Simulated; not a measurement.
Problem. The mean radii <r> (bohr) of the occupied orbitals of an atom or ion are listed with their occupations. Method: Dirac Kohn-Sham, AM05, spin-unpolarised, spherical densities, finite nucleus; Fermi nuclear charge, rms radius of each element as measured or else 0.836 A^(1/3) + 0.57 fm; computed with a radial shooting solver on a logarithmic mesh with Libxc functionals.

| orbital | occ. | <r> |
|---|---|---|
| 1s1/2 | 2 | 0.01035 |
| 2s1/2 | 2 | 0.04247 |
| 2p1/2 | 2 | 0.03321 |
| 2p3/2 | 4 | 0.04606 |
| 3s1/2 | 2 | 0.1121 |
| 3p1/2 | 2 | 0.1039 |
| 3p3/2 | 4 | 0.1268 |
| 3d3/2 | 4 | 0.1082 |
| 3d5/2 | 6 | 0.1145 |
| 4s1/2 | 2 | 0.2408 |
| 4p1/2 | 2 | 0.2364 |
| 4p3/2 | 4 | 0.2788 |
| 4d3/2 | 4 | 0.2704 |
| 4d5/2 | 6 | 0.2819 |
| 4f5/2 | 6 | 0.2616 |
| 4f7/2 | 8 | 0.2669 |
| 5s1/2 | 2 | 0.4792 |
| 5p1/2 | 2 | 0.4882 |
| 5p3/2 | 4 | 0.5732 |
| 5d3/2 | 4 | 0.6108 |
| 5d5/2 | 6 | 0.6373 |
| 6s1/2 | 2 | 1.001 |
| 6p1/2 | 2 | 1.077 |
| 5f5/2 | 6 | 0.7668 |
| 5f7/2 | 8 | 0.7862 |
| 6p3/2 | 4 | 1.315 |
| 6d3/2 | 2 | 1.765 |
| 7s1/2 | 2 | 2.509 |
| 6d5/2 | 3 | 1.895 |
| 7p1/2 | 0.666667 | 3.126 |
| 7p3/2 | 1.33333 | 4.221 |

Name the element and its charge. Open shells, if any, are shared by 2j + 1.

Solution. Z = 109, meitnerium, charge 0: Mt in [Rn] 5f14 6d5 7s2 7p2. The 1s radius gives Z: for a bare nucleus <r> = (2 gamma + 1)/(2Z) with gamma = sqrt(1 - (Z/c)^2), 0.01015 bohr for Z = 109, and screening makes it slightly larger (0.01035 here). The occupations add up to 109, and the charge is Z minus that.

The run behind this took 0.21 s on one thread (processor not recorded).
